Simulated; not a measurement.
The gradient vanishes at this geometry of [arsine]+.

```xyz
4

As    -0.0038    -0.0030     0.3227
H     -0.8329    -1.1698    -0.1282
H     -0.5957     1.3090    -0.1026
H      1.4324    -0.1361    -0.0918
```
Charge +1, spin multiplicity 2.

**Question.** A frequency calculation with B3LYP (VWN5)/def2-TZVP, unrestricted follows. What does it show?

**Answer.** Minimum. Harmonic wavenumbers (cm⁻¹): 705, 921, 921, 2254, 2324, 2324. No other multiplicity that converged ends lower. At this point <S²> = 0.75.
